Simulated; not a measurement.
cis-Ni(mmp)2 (C10H22NiO4) was relaxed with r2SCAN-D4 (def2-SVP) in these states: charge -1 doublet, neutral singlet, neutral triplet. The geometries follow in no particular order.

A:

Cartesian coordinates in Å:
```
Ni -0.3362 0.1045 0.2274
O -1.4877 -1.1023 1.0152
C -1.5699 -2.2929 0.3005
C -2.2261 -2.0533 -1.0704
C -2.3707 -3.3192 1.1053
C -0.1342 -2.8185 0.1130
O 0.6593 -1.7231 -0.3747
C 2.0376 -1.8473 -0.0678
H -3.1974 -1.5596 -0.9168
H -1.6002 -1.3812 -1.6832
H -2.3828 -2.9886 -1.6341
H -3.4019 -2.9549 1.2261
H -1.9325 -3.4249 2.1096
H -2.4002 -4.3076 0.6162
H -0.0567 -3.6655 -0.5951
H 0.2621 -3.1273 1.0981
H 2.5357 -0.9222 -0.3884
H 2.4794 -2.7122 -0.5943
H 2.1864 -1.9766 1.0199
O -0.8694 1.8350 0.5804
C 0.2056 2.7169 0.6234
C 1.1157 2.3977 1.8223
C -0.3139 4.1537 0.7132
C 0.9899 2.5528 -0.6921
O 1.2034 1.1443 -0.8869
C 1.3798 0.7855 -2.2469
H 0.5065 2.3950 2.7386
H 1.5596 1.3931 1.7103
H 1.9356 3.1268 1.9373
H -0.8599 4.2793 1.6602
H -1.0208 4.3432 -0.1092
H 0.4988 4.8985 0.6724
H 1.9673 3.0718 -0.6980
H 0.3690 2.9319 -1.5250
H 1.4316 -0.3105 -2.2990
H 2.3104 1.2239 -2.6498
H 0.5267 1.1339 -2.8576
```

B:

```xyz
37

Ni    0.1092   -0.0801    0.5272
O     1.5546   -1.2166    1.1252
C     2.0488   -1.9856    0.1208
C     1.0521   -3.1021   -0.2870
C     3.3916   -2.6222    0.5345
C     2.3262   -1.0836   -1.1088
O     1.1108   -0.4042   -1.4199
C     1.2998    0.8204   -2.0810
H     0.8475   -3.7216    0.6020
H     0.1036   -2.6158   -0.5742
H     1.4072   -3.7534   -1.1114
H     3.2166   -3.2626    1.4146
H     4.0907   -1.8255    0.8406
H     3.8585   -3.2315   -0.2632
H     2.6806   -1.6272   -2.0142
H     3.0906   -0.3383   -0.8093
H     0.3100    1.2839   -2.2039
H     1.7772    0.6708   -3.0752
H     1.9295    1.5015   -1.4747
O    -0.9203    0.7517    1.9368
C    -1.7196    1.7445    1.4678
C    -0.8957    2.9876    1.0408
C    -2.7557    2.1567    2.5336
C    -2.5060    1.2154    0.2414
O    -1.5497    0.7255   -0.6972
C    -2.0527   -0.2693   -1.5514
H    -0.3253    3.3391    1.9166
H    -0.1640    2.6599    0.2820
H    -1.5040    3.8247    0.6420
H    -2.2148    2.5292    3.4191
H    -3.3267    1.2662    2.8468
H    -3.4591    2.9395    2.1896
H    -3.1516    1.9725   -0.2594
H    -3.1365    0.3721    0.5888
H    -1.2179   -0.6194   -2.1759
H    -2.8695    0.1287   -2.1943
H    -2.4361   -1.1306   -0.9691
```

C:

```xyz
37

Ni   -0.067   -0.092    0.048
O    -1.845   -0.350    0.224
C    -2.431    0.897    0.429
C    -1.998    1.514    1.772
C    -3.952    0.729    0.385
C    -1.978    1.783   -0.738
O    -0.537    1.611   -0.814
C    -0.019    1.791   -2.126
H    -2.219    0.795    2.575
H    -0.909    1.690    1.776
H    -2.513    2.467    1.985
H    -4.259    0.077    1.216
H    -4.245    0.238   -0.555
H    -4.480    1.692    0.476
H    -2.192    2.863   -0.631
H    -2.421    1.401   -1.675
H     1.062    1.605   -2.083
H    -0.210    2.823   -2.468
H    -0.483    1.077   -2.829
O     0.364   -1.661    0.827
C     1.525   -2.128    0.214
C     1.282   -2.486   -1.264
C     2.020   -3.353    0.985
C     2.557   -0.998    0.328
O     1.868    0.197   -0.130
C     2.362    1.392    0.465
H     0.447   -3.201   -1.318
H     0.984   -1.587   -1.829
H     2.171   -2.929   -1.744
H     1.263   -4.147    0.910
H     2.139   -3.101    2.050
H     2.976   -3.736    0.590
H     3.473   -1.123   -0.279
H     2.822   -0.857    1.390
H     1.757    2.225    0.084
H     3.421    1.539    0.191
H     2.267    1.346    1.564
```

Problem. Judge from the bond lengths which geometry belongs to which state (an estimate).

Solution. A is the neutral triplet (Ni1–O25 2.166 Å, Ni1–O7 2.166 Å, Ni1–O20 1.845 Å); B is the charge -1 doublet (Ni1–O25 2.214 Å, Ni1–O7 2.213 Å, Ni1–O20 1.934 Å); C is the neutral singlet (Ni1–O25 1.965 Å, Ni1–O7 1.965 Å, Ni1–O20 1.805 Å).

At r2SCAN-D4/def2-SVP the highest occupied level of the relaxed charge -1 doublet lies above zero (up to 2.43 eV). It is a level of β spin, whose loss leaves a triplet; that state wasn't run at this geometry and level. The electron is either unbound and held by the finite basis, or the level is raised by self-interaction error. The restricted singlet is unstable towards broken spin symmetry in Hartree–Fock (as tested in another run); at r2SCAN-D4/def2-SVP this wasn't settled. At PBE0-D4/def2-TZVP a triplet lies 0.12 eV below the neutral singlet. The name describes the singlet; other states may take another shape.

Time and hardware: 3 timed runs behind this (r2SCAN-D4/def2-SVP relaxation; inputs of 37 atoms) took 29 to 55 s of wall time each, on one NVIDIA H100 GPU, with 2 threads of AMD EPYC 7R13. Launch command: `dft run in.yaml --threads 2 --pin off --events-out ev --progress --plain --max-ram 22528MiB --backend cuda --devices 0, --max-vram 18GiB`. The hosts and some GPUs were shared, and the program was a development build.
